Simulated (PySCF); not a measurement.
## Radial density of U⁸⁴⁺ (uranium, charge +84)

UHF, [He] 2s2 2p4, high-spin 3P determinant. Calculation: PySCF 2.14, in an even-tempered Gaussian basis (17 s from 70 bohr⁻², ratio 2.2; 10 p from 91 bohr⁻², ratio 2.2; 5 d from 350 bohr⁻², ratio 2.4; 5 f from 520 bohr⁻², ratio 2.4; 4 g from 780 bohr⁻², ratio 2.4); no relativity, point nucleus.

```csv
r (bohr),4πr²ρ (e/bohr),4πr²(ρα − ρβ)
0.000279,0.5100,0.0000
0.000469,1.393,0.0000
0.000790,3.716,0.0001
0.00133,9.522,0.0013
0.00223,22.80,0.0097
0.00376,48.74,0.0685
0.00632,86.15,0.4337
0.0106,111.8,2.3471
0.0179,95.15,9.7454
0.0301,80.33,26.0810
0.0506,100.1,33.5445
0.0851,45.41,12.6340
0.143,2.467,0.6046
0.241,0.004938,0.0010
```

A non-relativistic calculation at this Z misses sizeable relativistic shifts. Spin-orbit coupling is strong in this species (close to jj coupling), so the high-spin LS determinant is a model state, not a physical level.
